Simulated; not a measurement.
Effect of the nuclear size on neutral roentgenium, [Rn] 5f14 6d10 7s1. All-electron calculation, Dirac Kohn-Sham, BLYP, spin-unpolarised, spherical densities, finite nucleus; Fermi nuclear charge, rms radius 6.05 fm. Program: a radial shooting solver on a logarithmic mesh with Libxc functionals. The rms radius is varied about that value; shifts are against it.

| rms radius (fm) | total energy shift (eV) | density at nucleus (e/bohr^3) | 1s1/2 shift (meV) | 2s1/2 shift (meV) | 6s1/2 shift (meV) | 6p1/2 shift (meV) | 7s1/2 shift (meV) | 6d5/2 shift (meV) | 7p1/2 (empty) shift (meV) |
|---|---|---|---|---|---|---|---|---|---|
| 5.3017 | -569 | 3.607e+07 | -204000 | -42900 | -213 | -30.5 | -22.2 | 3.94 | -0.906 |
| 5.7617 | -221 | 3.345e+07 | -79100 | -16700 | -82.6 | -11.9 | -8.60 | 1.53 | -0.353 |
| 6.0522 | 0 | 3.199e+07 | 0.000 | 0.000 | 0.000 | 0.000 | 0.000 | 0.000 | 0.000 |
| 6.4395 | 297 | 3.024e+07 | 106000 | 22300 | 111 | 16.0 | 11.5 | -2.05 | 0.476 |
| 7.2747 | 942 | 2.707e+07 | 337000 | 70800 | 351 | 50.9 | 36.5 | -6.52 | 1.52 |

Slopes of the eigenvalues against <r^2> in GHz/fm^2, as finite differences over the two radii next to the reference (eigenvalue slopes, not the field-shift constants of lines): 1s1/2 5420000, 2s1/2 1140000, 6s1/2 5650, 6p1/2 814, 7s1/2 588, 6d5/2 -105, 7p1/2 (empty) 24.2.

Cost: 5 timed runs behind this took 0.3 s of wall time each, on one thread (processor not recorded).
